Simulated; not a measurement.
Consider the formal exchange of groups at a Te–C bond: `C[Te]C=N` + `CC=S` → `C[Te]C(C)=S` + `C=N`.

Program: an electronic-structure code. Geometries: PBE0-D4/def2-TZVP. ΔE: electronic, gas phase. CBS: MP2 limit from def2 TZ/QZ plus the TZ coupled-cluster correction, frozen cores. This one scheme is used for every species. Elements past krypton have def2 core potentials. For Te outer-core shells are correlated without core-valence functions, which leaves a few kJ/mol of doubt a bond. One conformer a species, not always the lowest.

```csv
level,ΔE (kcal/mol)
MP2/def2-TZVPP,-8.0
HF/CBS(def2),-0.1
```

(1) What does CCSD(T)/CBS give? (An estimate is asked.)

Largest T1 diagnostic among the species: 0.016.

Results:

(1) Computed: -6.5 kcal/mol. The listed levels differ from it by -1.5, 6.4 kcal/mol.

The D4 term adds −2.2 kcal/mol with B3LYP and −1.2 kcal/mol with PBE0; it sums over pairs of atoms, weighted by their polarisabilities, and B3LYP, whose exchange is more repulsive, gets the larger term. From PBE to PBE0 (25 % exact exchange), in def2-TZVPP and without D4, ΔE moves by +0.9 kcal/mol.

B3LYP here is the variant with VWN-RPA as its local correlation; programs differ in this.

CCSD(T)/CBS has its own doubt, a few kJ/mol and more with outer-core shells, so smaller differences from it don't rank the levels.

Wall times of runs on species here (5 to 11 atoms): PBE0-D4/def2-TZVPP single point (4 runs), 0.8 to 4.5 s each; CCSD(T)/def2-TZVPP single point (4 runs), 2.5 s to 6.6 min each. They ran on 2 to 4 threads of Arm Neoverse V1 or Arm Neoverse V2 (where recorded). Some hosts were shared, and the program was a development build.
